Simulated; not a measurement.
The numbers below are computed, except where a source is named.
Kinetic energies: the exact non-interacting value of the Kohn-Sham orbitals and orbital-free approximations, as 100 (|E| - |E exact|)/|E exact|, negative where the magnitude is too small. Species: Hg [Hg]; H 1s1; Ba [Xe] 6s2; Rf4+ [Rn] 5f14. Code: a radial shooting solver on a logarithmic mesh with Libxc functionals. Model: non-relativistic Kohn-Sham, PBE, spin-polarised, spherical densities, point nucleus. Every spin shell is full or empty, so the densities are truly spherical. Functionals are evaluated on that one density, not self-consistently.

functional,Hg,H,Ba,Rf4+
exact (hartree),18408.3,0.494812,7883.04,34333.0
Thomas-Fermi,-4.62,-8.99,-5.15,-4.23
von Weizsacker,-64.60,0.00,-59.95,-67.60
TF + vW,+30.78,+91.01,+34.90,+28.17
TF + vW/9,-0.69,+2.12,-0.70,-0.63
LC94,+0.02,+1.69,+0.04,+0.04
APBEK,+0.04,+1.56,+0.08,+0.06
revAPBEK,+0.18,+2.46,+0.25,+0.18
Perdew 92,-0.68,+2.14,-0.69,-0.62
Thakkar,-0.78,+1.92,-0.64,-0.84
Pearson,-0.84,-2.89,-0.92,-0.75
LKT,+15.91,+61.68,+18.34,+14.43
PG1,+12.40,+54.24,+14.37,+11.22
DePristo-Kress,-0.20,+1.98,-0.14,-0.19
Ernzerhof,-0.48,+5.74,-0.44,-0.45

Run times: 4 timed runs behind this took 0.06 to 0.3 s of wall time each, on one thread (processor not recorded).
